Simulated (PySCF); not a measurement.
Field gradients from PBE0/pcSseg-1 densities (PySCF, non-relativistic) at GFN2-xTB geometries, isolated species, one conformer each; χzz is the principal value of largest magnitude, with Q(14N) = 0.02044 b, Q(17O) = −0.0256 b, Q(33S) = −0.0678 b. Where η is near 1, a small change in the tensor can flip the sign of χzz. GFN2-xTB bond lengths can be off by several hundredths of an ångström, more for odd bonds, and the gradients follow them. With a basis this small, the couplings can be 20 % off.

(1) Rank these 14N sites by the size of the quadrupole coupling, smallest first.
A. N7 (C=N nitrogen) in `[CH2:1]=[CH:2]/[C:3]([CH2:4][CH3:5])=[N:6]\[N:7]=[CH2:8]`
B. N2 (secondary amine nitrogen) in `[H]/[N:8]=[CH:7]\[C:6]1=[CH:5][CH2:4][C@@H:3]1[NH:2][CH3:1]`
C. N4 (silicon-bound nitrogen) in `[CH3:1][O:2][Si@@H:3]([NH2:4])[SiH2:5][SiH2:6][C:7]#[N:8]`
D. N4 (pyrrole-type nitrogen) in `[CH3:1][c:2]1[n:3][n:4]([SiH:5]([CH3:6])[CH3:7])[n:8][c:9]1[Cl:10]`
E. N2 (silicon-bound nitrogen) in `[SiH3:1][N:2]1[CH2:3][CH2:4][CH:5]=[N:6]1`
F. N7 (silicon-bound nitrogen) in `[CH3:1][SiH2:2][NH:3][C:4](=[O:5])[SiH2:6][NH2:7]`

(2) These 17O couplings (χzz in MHz, η) are listed in rising order: (-10.06, 0.27); (-8.890, 0.36); (6.464, 0.91); (8.370, 0.32); (10.87, 0.38). Assign them to: O8 (acid carbonyl oxygen) in `[CH3:1]/[N:2]=[CH:3]/[C:4](=[CH:5]/[S-:6])[C:7](=[O:8])[OH:9]`; O9 (furan-type oxygen) in `[CH3:1][NH:2][c:3]1[cH:4][c:5]([OH:6])[c:7]([S-:8])[o:9]1`; the silyl ether oxygen of `CO[Si@@H](N)[SiH2][SiH2]C#N`; O3 (ester carbonyl oxygen) in `[CH3:1][C:2](=[O:3])[O:4]/[CH:5]=[N:6]/[SiH3:7]`; O8 (aryloxide oxygen) in `[CH3:1][O:2][CH2:3][c:4]1[n:5][cH:6][c:7]([O-:8])[s:9]1`.

(3) Rank these 33S sites by the size of the quadrupole coupling, smallest first.
A. The thiophene-type sulfur of `Cl[SiH2][Si@@H](Cl)c1cccs1`
B. The thiolate sulfur of `CNc1cc(O)c([S-])o1`
C. The thiophene-type sulfur of `COCc1ncc([O-])s1`
D. The sulfur bonded to C of `C/N=C/C(=C/[S-])C(=O)O`

Answers

(1) D (3.329 MHz), C (4.266 MHz), F (4.671 MHz), A (5.362 MHz), E (5.628 MHz), B (5.859 MHz).

(2) -10.06 MHz, η 0.27: the silyl ether oxygen of `CO[Si@@H](N)[SiH2][SiH2]C#N`; -8.890 MHz, η 0.36: O9 (furan-type oxygen) in `[CH3:1][NH:2][c:3]1[cH:4][c:5]([OH:6])[c:7]([S-:8])[o:9]1`; 6.464 MHz, η 0.91: O8 (aryloxide oxygen) in `[CH3:1][O:2][CH2:3][c:4]1[n:5][cH:6][c:7]([O-:8])[s:9]1`; 8.370 MHz, η 0.32: O8 (acid carbonyl oxygen) in `[CH3:1]/[N:2]=[CH:3]/[C:4](=[CH:5]/[S-:6])[C:7](=[O:8])[OH:9]`; 10.87 MHz, η 0.38: O3 (ester carbonyl oxygen) in `[CH3:1][C:2](=[O:3])[O:4]/[CH:5]=[N:6]/[SiH3:7]`.

(3) C (23.47 MHz), A (29.59 MHz), B (38.34 MHz), D (40.34 MHz).

All sites together:

| nucleus | site | Vzz (au) | η | χzz (MHz) |
| --- | --- | --- | --- | --- |
| 14N | N7 (C=N nitrogen) in [CH2:1]=[CH:2]/[C:3]([CH2:4][CH3:5])=[N:6]\[N:7]=[CH2:8] | -1.116 | 0.28 | -5.362 |
| 14N | N7 (silicon-bound nitrogen) in [CH3:1][SiH2:2][NH:3][C:4](=[O:5])[SiH2:6][NH2:7] | -0.973 | 0.24 | -4.671 |
| 14N | N2 (silicon-bound nitrogen) in [SiH3:1][N:2]1[CH2:3][CH2:4][CH:5]=[N:6]1 | -1.172 | 0.61 | -5.628 |
| 14N | N2 (secondary amine nitrogen) in [H]/[N:8]=[CH:7]\[C:6]1=[CH:5][CH2:4][C@@H:3]1[NH:2][CH3:1] | -1.220 | 0.10 | -5.859 |
| 14N | N4 (silicon-bound nitrogen) in [CH3:1][O:2][Si@@H:3]([NH2:4])[SiH2:5][SiH2:6][C:7]#[N:8] | -0.888 | 0.37 | -4.266 |
| 14N | N4 (pyrrole-type nitrogen) in [CH3:1][c:2]1[n:3][n:4]([SiH:5]([CH3:6])[CH3:7])[n:8][c:9]1[Cl:10] | 0.693 | 0.66 | 3.329 |
| 17O | O8 (acid carbonyl oxygen) in [CH3:1]/[N:2]=[CH:3]/[C:4](=[CH:5]/[S-:6])[C:7](=[O:8])[OH:9] | -1.392 | 0.32 | 8.370 |
| 17O | O9 (furan-type oxygen) in [CH3:1][NH:2][c:3]1[cH:4][c:5]([OH:6])[c:7]([S-:8])[o:9]1 | 1.478 | 0.36 | -8.890 |
| 17O | the silyl ether oxygen of CO[Si@@H](N)[SiH2][SiH2]C#N | 1.672 | 0.27 | -10.06 |
| 17O | O3 (ester carbonyl oxygen) in [CH3:1][C:2](=[O:3])[O:4]/[CH:5]=[N:6]/[SiH3:7] | -1.807 | 0.38 | 10.87 |
| 17O | O8 (aryloxide oxygen) in [CH3:1][O:2][CH2:3][c:4]1[n:5][cH:6][c:7]([O-:8])[s:9]1 | -1.075 | 0.91 | 6.464 |
| 33S | the thiophene-type sulfur of COCc1ncc([O-])s1 | -1.473 | 0.94 | 23.47 |
| 33S | the thiophene-type sulfur of Cl[SiH2][Si@@H](Cl)c1cccs1 | 1.857 | 0.51 | -29.59 |
| 33S | the sulfur bonded to C of C/N=C/C(=C/[S-])C(=O)O | -2.532 | 0.36 | 40.34 |
| 33S | the thiolate sulfur of CNc1cc(O)c([S-])o1 | 2.406 | 0.03 | -38.34 |

Time and hardware: 11 timed runs behind this (PBE0/pcSseg-1 NMR shielding; inputs of 14 to 20 atoms) took 14 s to 2.3 min of wall time each (median 50 s), on one thread of various Arm Neoverse and Intel Xeon processors (where recorded). Some hosts were shared, so the times are rough.
